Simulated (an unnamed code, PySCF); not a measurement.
Process, species as SMILES: CO[Si](F)(F)OC + 6 [H][H] (H2) → 2 C (CH4) + 2 F (HF) + 2 O (H2O) + [SiH4] (SiH4)
Structures are relaxed separately at B3LYP-D3(BJ)/def2-TZVP in the unnamed code, one conformer each, not searched for the lowest. Frequencies are from the unnamed code or PySCF.

Quantity: energy of full hydrogenation (enthalpy at 298 K, with B3LYP-D3(BJ) rigid-rotor harmonic-oscillator terms), in kcal/mol. Correlated levels leave the core frozen unless marked. Spin-orbit coupling is left out. Non-relativistic. CBS(X,Y): correlation extrapolated as X^-3; Hartree-Fock from the larger set. The bracket is a focal-point correction in the basis named.

RI-MP2/CBS(cc-pV(T+d)Z,cc-pV(Q+d)Z)+[CCSD(T)-MP2]/cc-pV(T+d)Z (unnamed code) gives 60.2 kcal/mol.

Q: Another calculation gave 54.7 kcal/mol. Which level was it?
A. wB97X/def2-TZVPD (unnamed code)
B. r2SCAN0/def2-TZVPD (unnamed code)
C. M06-2X/def2-TZVPD (PySCF)
D. BHLYP/def2-TZVPD (unnamed code)

A: A, wB97X/def2-TZVPD (unnamed code). The others give 74.9 (M06-2X), 62.3 (r2SCAN0), 58.7 (BHLYP) kcal/mol.
